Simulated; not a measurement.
**1,2-elimination**

Start structure (BHSF2, closed shell), relaxed at PBE0-D4/def2-TZVP:

```
5
angstrom
B -0.0620 0.5086 -0.1638
F -0.2179 0.9751 1.0600
S 0.2161 -1.2365 -0.5089
H 0.1771 -1.6082 0.7804
F -0.1133 1.3610 -1.1675
```

The step: BHSF₂ ([F][B]([F])[SH]) → BSF + HF; bonds formed: F2–H4; bonds broken: B1–F2, S3–H4. Basis: def2-TZVPP and def2-QZVPP; cores frozen in the correlated methods. Extrapolation: Hartree–Fock as exp(−7.88 √X), correlation as X^−2.97. Energies below are by CCSD(T) at an estimated basis limit (MP2 extrapolated from triple and quadruple zeta, plus CCSD(T) − MP2 in triple zeta).

Problem. What are the electronic barrier and the energy of the step, from the start structure to the end structure? (Judge from chemistry; the value comes from the calculation.)

Solution. The calculation gives: Barrier 58.39 kcal/mol; step energy 46.74 kcal/mol (uphill); reverse barrier, their difference, 11.65 kcal/mol. Barrier and step energy count from the start structure, the reverse barrier from the end structure.

The saddle point: One imaginary mode of 512i cm⁻¹.
```json
{"pair": "F2–H4", "start (Å)": "2.63", "saddle (Å)": "1.03", "end (Å)": "0.93"}
{"pair": "B1–F2", "start (Å)": "1.32", "saddle (Å)": "1.69", "end (Å)": "3.01"}
{"pair": "S3–H4", "start (Å)": "1.34", "saddle (Å)": "1.92", "end (Å)": "2.37"}
```

Zero-point energy (harmonic, PBE0-D4): ZPE is 12.28 kcal/mol at the start and 10.65 kcal/mol at the saddle, so the barrier goes from 58.39 to 56.76 kcal/mol.

First-order rate constant out of the start structure at 498 K by transition-state theory, with harmonic vibrational free energies alone and no tunnelling: ΔA‡ = 57.09 kcal/mol, so k = (kB T/h) exp(−ΔA‡/kB T) ≈ 10^-12 s⁻¹ (an order of magnitude at best: rotation, the number of equivalent paths and anharmonicity are left out).

No T1 diagnostic of these runs exceeds 0.016.

Labels in which every atom is bracketed show which atoms are joined, not bond orders.

For scale, one of the runs: CCSD(T)/def2-TZVPP, 149 basis functions, launched by `dft run in.yaml --threads 2 --pin off --events-out ev --progress --plain --max-ram 4352MiB`. Hardware: 2 CPU threads of an Intel Xeon 6975P-C, shared host. Wall time 7.5 s; peak host memory 1.1 GiB.
